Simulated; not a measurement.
Species: GeH2, charge 0, multiplicity 1. SMILES: [GeH2]
Coordinates optimised at B3LYP-D3(BJ)/def2-TZVP:
```xyz
3

Ge    -0.0030    -0.0010     0.0661
H      0.0397    -1.1207    -1.0751
H      0.0547     1.1536    -1.0391
```

Wanted: vertical triplet-singlet gap, E(triplet) - E(singlet), in eV. Set-up: open shells spin-unrestricted; six Cartesian d functions in 6-31G* and its kin unless marked 5d; non-relativistic; no dispersion term unless named; each state is the SCF solution reached for its charge and spin; spin-orbit terms left out. First-principles rows: single points at B3LYP-D3(BJ) geometries. Levels can end on unlike triplets.

```json
[
 {"species": "charge 0, triplet", "coefficient": "+1", "E at B3LYP/6-31G*, Eh": "-2077.85713", "E at B3LYP/def2-TZVPD, Eh": "-2078.13907"},
 {"species": "charge 0, singlet", "coefficient": "-1", "E at B3LYP/6-31G*, Eh": "-2077.91505", "E at B3LYP/def2-TZVPD, Eh": "-2078.19723"}
]
```

 1 Eh = 27.2114 eV.

**Question.** Work the quantity out at each level.

**Answer.** 
- B3LYP/6-31G*: the sum of coefficient times E is 0.05792 Eh, or 1.576 eV. Result: 1.58 eV.
- B3LYP/def2-TZVPD: the sum of coefficient times E is 0.05816 Eh, or 1.583 eV. Result: 1.58 eV.
